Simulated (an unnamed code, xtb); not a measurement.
C2H5BrSeSi: which of two isomers lies lower

Structure a: `C=C[Se][SiH2]Br`, a singlet. Structure b: `C=C(Br)[Se][SiH3]`, a singlet. Both are isolated molecules in the gas phase, relaxed with B3LYP/def2-SVP; the shapes shown needn't be the lowest conformers.

a (Å):

```yaml
atoms:
  - { symbol: C, position_ang: [-0.2717, -1.4299, -0.9675] }
  - { symbol: C, position_ang: [-0.1484, -0.7667, 0.1838] }
  - { symbol: Br, position_ang: [3.5459, 0.1093, 2.1217] }
  - { symbol: Se, position_ang: [0.3515, 1.0920, 0.2646] }
  - { symbol: Si, position_ang: [1.4991, 1.0342, 2.2418] }
  - { symbol: H, position_ang: [-0.0327, -0.9786, -1.9348] }
  - { symbol: H, position_ang: [-0.6278, -2.4648, -0.9706] }
  - { symbol: H, position_ang: [-0.3896, -1.2342, 1.1440] }
  - { symbol: H, position_ang: [1.6548, 2.4513, 2.6573] }
  - { symbol: H, position_ang: [0.7325, 0.2412, 3.2387] }
```

b (Å):

```xyz
10

C    -0.8829   -0.0913   -1.2567
C    -0.7114    0.3274    0.0003
Br   -1.6634    1.8659    0.6389
Se    0.3823   -0.6412    1.2559
Si    1.6618    1.0927    2.1030
H    -1.5814    0.4065   -1.9338
H    -0.3226   -0.9524   -1.6303
H     2.2723    1.8878    1.0027
H     0.8835    1.9816    3.0062
H     2.7144    0.3787    2.8787
```

Question: Estimate E(b) − E(a) at the level CCSD(T)/def2-SVP + ΔMP2/def2-TZVPP.

Answer: Calculated at CCSD(T)/def2-SVP + ΔMP2/def2-TZVPP: E(b) − E(a) = +1.485 eV, so structure a lies lower.

How the difference moves with the method:

```json
{"level": "B3LYP/def2-SVP", "geometry": "B3LYP/def2-SVP", "E(b) − E(a) (eV)": "+1.488", "departure from the last row (eV)": "+0.003", "job, with rough time for the two": "optimisation, 2.1 min"}
{"level": "HF/def2-SVP", "geometry": "B3LYP/def2-SVP", "E(b) − E(a) (eV)": "+1.698", "departure from the last row (eV)": "+0.212", "job, with rough time for the two": "part of the CCSD(T) run"}
{"level": "MP2/def2-SVP", "geometry": "B3LYP/def2-SVP", "E(b) − E(a) (eV)": "+1.494", "departure from the last row (eV)": "+0.009", "job, with rough time for the two": "part of the CCSD(T) run"}
{"level": "CCSD(T)/def2-SVP", "geometry": "B3LYP/def2-SVP", "E(b) − E(a) (eV)": "+1.477", "departure from the last row (eV)": "−0.009", "job, with rough time for the two": "single point"}
{"level": "CCSD(T)/def2-SVP + ΔMP2/def2-TZVPP", "geometry": "B3LYP/def2-SVP", "E(b) − E(a) (eV)": "+1.485", "departure from the last row (eV)": "", "job, with rough time for the two": "single point, 67 s"}
```

As drawn, b has 1 C–Br, 1 Si–H in place of 1 Br–Si, 1 C–H.

The levels shown agree on the order. The largest departure from CCSD(T)/def2-SVP + ΔMP2/def2-TZVPP is that of HF/def2-SVP, 0.212 eV. Levels run at GFN2-xTB geometries aren't shown. The last row adds to CCSD(T) the change of the MP2 difference between the two basis sets, here +0.009 eV.

With thermal terms from frequencies at re-optimised GFN2-xTB minima (ideal gas, soft modes damped towards free rotors, one conformer each, 298.15 K, 1 atm): on the last row, ΔE + ΔZPE = +1.393, ΔH = +1.392, ΔG = +1.415 eV.

The correlated steps freeze 25 core orbitals; the filled d shell of Br and Se is correlated, in a basis made for valence electrons. Codes used: unnamed code, xtb 6.7.1; the last row on 4 threads of Arm Neoverse V1 on a shared host.

Wall-clock times with 10 atoms in the input: unnamed code (10 runs), 0.3 to 82 s each. They ran on 4 threads of Arm Neoverse V1. Each time covers all that its run computed. The machines were shared, so the times are rough. The unnamed code was a development build.
